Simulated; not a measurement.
Gas-phase electronic energies from the program, PBE0-D4/def2-TZVP geometries. CCSD(T)/CBS is the MP2 limit (def2-TZVPP, def2-QZVPP) plus CCSD(T) − MP2 in def2-TZVPP, frozen cores. This one scheme is used for every species. DFT in def2-TZVPP. B3LYP here is the variant with VWN-RPA as its local correlation; programs differ in this. Each species was taken in one conformer, which may not be the lowest.

`CB/C=C/Cl` + NH₃ → `CBN` + `C=CCl`  (ligand exchange at a B–C bond)

```csv
level,ΔE (kcal/mol),difference from CCSD(T)/CBS
PBE-D4,-24.9,0.6
r2SCAN-D4,-25.2,0.3
B3LYP-D4,-25.9,-0.4
ωB97X-V,-26.2,-0.7
B2PLYP,-26.4,-0.9
r2SCAN,-25.5,0.0
B3LYP,-27.0,-1.5
HF/def2-TZVPP,-27.3,-1.8
MP2/def2-TZVPP,-25.2,0.3
SCS-MP2/def2-TZVPP,-25.8,-0.3
CCSD/def2-TZVPP,-26.3,-0.8
HF/def2-QZVPP,-27.2,-1.7
MP2/def2-QZVPP,-25.0,0.5
HF/CBS(def2),-27.2,-1.7
MP2/CBS(def2),-24.9,0.6
CCSD/CBS(def2),-26.0,-0.5
CCSD(T)/CBS,-25.5,0
```

Largest T1 diagnostic among the species: 0.011.

In def2-TZVPP, CCSD(T) changes the Hartree–Fock value by +1.5 kcal/mol (the triples alone add +0.5 kcal/mol) and MP2 changes it by +2.1 kcal/mol. The D4 term adds +1.1 kcal/mol with B3LYP and +0.7 kcal/mol with PBE0; it sums over pairs of atoms, weighted by their polarisabilities, and B3LYP, whose exchange is more repulsive, gets the larger term.

CCSD(T)/CBS has its own doubt, a few kJ/mol and more with outer-core shells, so smaller differences from it don't rank the levels.

Wall times of runs on species here (4 to 11 atoms): PBE0-D4/def2-TZVPP single point (4 runs), 0.46 to 2 s each; r2SCAN-D4/def2-TZVPP single point (4 runs), 0.9 to 3.5 s each; CCSD(T)/def2-TZVPP single point (4 runs), 1.6 to 71 s each; CCSD(T)/def2-QZVPP single point (2 runs), 10 to 41 s each. They ran on 2 to 4 threads of various AMD EPYC and Intel Xeon processors (where recorded). Some hosts were shared, so the times are rough. The program was a development build.
